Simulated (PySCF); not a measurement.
Several orderings of computed values.

Species are written as SMILES; each is one conformer at its optimised geometry, gas phase, non-relativistic unless stated. Electronic properties by PySCF.

Dipoles, sizes and rotational constants follow the conformer. The torsions of the flexible species, by atom-mapped SMILES:
- `[CH2:1]=[CH:2][C:3](=[CH2:4])[CH2:5][F:6]`: C1–C2–C3–C4 180°, C2–C3–C5–F6 180°
- `[SiH3:1][SiH2:2][c:3]1[cH:4][cH:5][cH:6][o:7]1`: Si1–Si2–C3–C4 -115°
- `[SiH3:1][O:2][SiH:3]1[CH:4]=[CH:5][CH:6]=[CH:7]1`: Si1–O2–Si3–C4 -68°
- `[OH:1][SiH:2]1[CH:3]=[CH:4][SiH2:5][CH:6]=[CH:7]1`: H–O1–Si2–C3 -60°

The conformers of `C[S+]1CCCC1` and `F[C@@H]1CC[C@H](Cl)C1=S` aren't listed.

Problem. Rank by lowest singlet excitation, highest first (TDDFT wB97X-D/def2-SVPD at GFN2-xTB geometries).
A. `C=CC(=C)CF`
B. `[SiH3]O[SiH]1C=CC=C1`
C. `C=C1C=CO[SiH2][SiH2]1`
D. `F[C@@H]1CC[C@H](Cl)C1=S`
E. `C=C1[SiH2]C=CO[SiH2]1`
F. `[SiH2](c1occc1)[SiH3]`
G. `C[S+]1CCCC1`

Solution. G (7.87 eV), A (5.98 eV), F (5.80 eV), E (5.34 eV), C (4.84 eV), B (4.14 eV), D (2.13 eV).

Problem. Rank by lowest triplet excitation (Tamm–Dancoff), highest first (TDA wB97X-D/def2-SVPD at GFN2-xTB geometries).
A. `[SiH3]O[SiH]1C=CC=C1`
B. `C(C(=C)C=C)F`
C. `C=C1[SiH2]C=CO[SiH2]1`
D. `[SiH3][SiH2]C1=CC=CO1`
E. `C[S+]1CCCC1`
F. `C=C1C=CO[SiH2][SiH2]1`
G. `F[C@@H]1CC[C@H](Cl)C1=S`

Solution. E (6.79 eV), C (4.12 eV), D (3.93 eV), B (3.41 eV), F (3.03 eV), A (2.56 eV), G (1.68 eV).

Problem. Give the two extremes of that set in kJ/mol.

Solution. `F[C@@H]1CC[C@H](Cl)C1=S`: 162 kJ/mol; `C[S+]1CCCC1`: 655 kJ/mol.

Problem. Rank by electronic spatial extent ⟨r²⟩ about the centre of nuclear charge, lowest first (wB97X-D/def2-SVPD at GFN2-xTB geometries).
A. `[SiH3]O[SiH]1C=CC=C1`
B. `C1=C[SiH2]C(=C)[SiH2]O1`
C. `C=C1C=CO[SiH2][SiH2]1`
D. `C=CC(=C)CF`
E. `O[SiH]1C=C[SiH2]C=C1`
F. `[SiH3][SiH2]c1ccco1`

Solution. D (645 bohr²), B (1078 bohr²), C (1108 bohr²), E (1154 bohr²), A (1297 bohr²), F (1370 bohr²).

Problem. Give the two extremes of that set in Å².

Solution. `C=CC(=C)CF`: 181 Å²; `[SiH3][SiH2]c1ccco1`: 384 Å².

Problem. Rank by HOMO–LUMO gap, highest first (wB97X-D/def2-SVPD at GFN2-xTB geometries).
A. `[SiH2]1C([SiH2]C=CO1)=C`
B. `O[SiH]1C=C[SiH2]C=C1`
C. `[SiH3][SiH2]c1ccco1`
D. `F[C@@H]1CC[C@H](Cl)C1=S`
E. `C=CC(=C)CF`
F. `[SiH3]O[SiH]1C=CC=C1`
G. `C[S+]1CCCC1`

Solution. G (12.85 eV), B (10.12 eV), C (9.80 eV), E (9.53 eV), A (9.43 eV), F (8.56 eV), D (7.45 eV).

Problem. Give the two extremes of that set in kcal/mol.

Solution. `F[C@@H]1CC[C@H](Cl)C1=S`: 172 kcal/mol; `C[S+]1CCCC1`: 296 kcal/mol.

Problem. Rank by static isotropic polarisability, lowest first (wB97X-D/def2-SVPD at GFN2-xTB geometries).
A. `C[S+]1CCCC1`
B. `C=C1[SiH2]C=CO[SiH2]1`
C. `F[C@@H]1CC[C@H](Cl)C1=S`
D. `[SiH3][SiH2]C1=CC=CO1`
E. `C=CC(=C)CF`
F. `[SiH3]O[SiH]1C=CC=C1`

Solution. E (65.0 au), A (69.6 au), C (90.4 au), F (94.0 au), B (97.9 au), D (105.2 au).

Problem. Rank by dipole moment, lowest first (wB97X-D/def2-SVPD at GFN2-xTB geometries).
A. `O[SiH]1C=C[SiH2]C=C1`
B. `C=C1[SiH2]C=CO[SiH2]1`
C. `C=C1C=CO[SiH2][SiH2]1`
D. `[SiH3][SiH2]c1ccco1`

Solution. C (0.49 D), B (0.71 D), D (0.94 D), A (1.60 D).

Problem. Give the two extremes of that set in atomic units.

Solution. `C=C1C=CO[SiH2][SiH2]1`: 0.19 au; `O[SiH]1C=C[SiH2]C=C1`: 0.63 au.

Timing: 8 timed runs behind this (TDDFT wB97X-D/def2-SVPD; inputs of 13 to 17 atoms) needed 25 s to 1.9 min of wall time each (median 38 s), on one thread of various AMD EPYC, Arm Neoverse and Intel Xeon processors (where recorded). Some hosts were shared, so the times are rough.
